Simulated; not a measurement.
Isolated molecules relaxed with PBE0-D4/def2-TZVP; ΔE leaves out vibrations. CCSD(T)/CBS is the MP2 limit (def2-TZVPP, def2-QZVPP) plus CCSD(T) − MP2 in def2-TZVPP, frozen cores. Functionals use def2-TZVPP. B3LYP here is the variant with VWN-RPA as its local correlation; programs differ in this. One conformer a species, not always the lowest.

Reaction (substitution at a C–O bond): `COB(N)OC` + `O[SiH2]O[SiH](O)O` → `CO[SiH](O)O[SiH2]O` + `COB(N)O`

`COB(N)OC`:

Z-matrix (Å, degrees):
```
C
O 1 1.403
H 1 1.096 2 111.6
H 1 1.096 2 111.6 3 -121.9
H 1 1.091 2 108.2 3 119.0
B 2 1.373 1 120.8 3 61.0
O 6 1.368 2 118.6 1 -180.0
N 6 1.412 2 123.4 1 0.0
C 7 1.408 6 120.2 2 0.0
H 8 1.003 6 121.0 2 180.0
H 8 1.002 6 124.4 2 0.1
H 9 1.091 7 107.6 6 180.0
H 9 1.094 7 111.6 6 -60.6
H 9 1.094 7 111.5 6 60.5
```

`O[SiH2]O[SiH](O)O`:

Z-matrix (Å, degrees):
```
Si
O 1 1.620
O 1 1.657 2 106.2
H 1 1.485 2 111.1 3 -118.7
H 1 1.481 2 109.1 3 119.0
Si 2 1.643 1 139.9 3 6.5
H 3 0.958 1 118.5 2 -148.3
O 6 1.633 2 108.2 1 -17.6
O 6 1.626 2 111.4 1 -138.7
H 6 1.471 2 108.4 1 105.6
H 8 0.964 6 115.0 2 17.7
H 9 0.958 6 117.7 2 79.2
```

`CO[SiH](O)O[SiH2]O`:

Cartesian coordinates in Å:
```
C 1.527 1.207 -1.284
O 0.486 0.435 -0.716
Si 0.715 -0.654 0.486
O 1.532 0.126 1.665
O -0.761 -1.136 0.941
Si -2.313 -0.695 0.613
O -2.422 -0.115 -0.911
H 2.035 1.802 -0.521
H 1.088 1.878 -2.023
H 2.262 0.569 -1.786
H 1.488 -1.829 0.028
H 1.895 -0.384 2.389
H -2.712 0.319 1.620
H -3.178 -1.891 0.703
H -1.642 0.370 -1.204
```

`COB(N)O`:

Z-matrix (Å, degrees):
```
C
O 1 1.404
H 1 1.096 2 111.6
H 1 1.096 2 111.6 3 122.0
H 1 1.091 2 108.2 3 -119.0
B 2 1.375 1 120.9 3 -61.1
O 6 1.372 2 117.8 1 -180.0
N 6 1.409 2 123.5 1 0.0
H 7 0.959 6 111.1 2 0.0
H 8 1.003 6 121.1 2 -180.0
H 8 1.002 6 124.4 2 0.0
```

Q: Is it downhill or uphill in electronic energy at CCSD(T)/CBS, and by how much? (Best estimate.)

A: Computed: Nearly level: ΔE = -1.3 kJ/mol.

Q: What do these levels give: r2SCAN-D4, PBE0-D4, B3LYP-D4, ωB97M-V, PBE, PBE0, B3LYP, HF/def2-TZVPP, MP2/def2-TZVPP, HF/def2-QZVPP, MP2/def2-QZVPP, HF/CBS(def2)? (An estimate is asked.)

A: The calculation gave: r2SCAN-D4 -1.8, PBE0-D4 -2.2, B3LYP-D4 -2.6, ωB97M-V -1.9, PBE -1.1, PBE0 -1.3, B3LYP -1.3, HF/def2-TZVPP -2.9, MP2/def2-TZVPP -1.9, HF/def2-QZVPP -3.0, MP2/def2-QZVPP -1.5, HF/CBS(def2) -3.1 kJ/mol.

Largest T1 diagnostic among the species: 0.012.

Wall-clock times of runs on species here (11 to 15 atoms): PBE0-D4/def2-TZVPP single point (4 runs), 2 to 16 s each on 2 to 8 threads, plus one NVIDIA H100 GPU for 2 of the runs; B97M-V/def2-TZVPP single point (2 runs), 6.5 to 7.5 s each on 4 to 8 threads; MP2/def2-QZVPP single point (4 runs), 6.5 to 24 s each on 2 to 8 threads, plus one NVIDIA H100 GPU for 2 of the runs; PBE0-D4/def2-TZVP vibrational analysis (2 runs), 1.9 to 2.2 min each on 4 to 8 threads. They ran on AMD EPYC 7R13 or Arm Neoverse V1 (where recorded). Some hosts and some GPUs were shared, and the program was a development build.
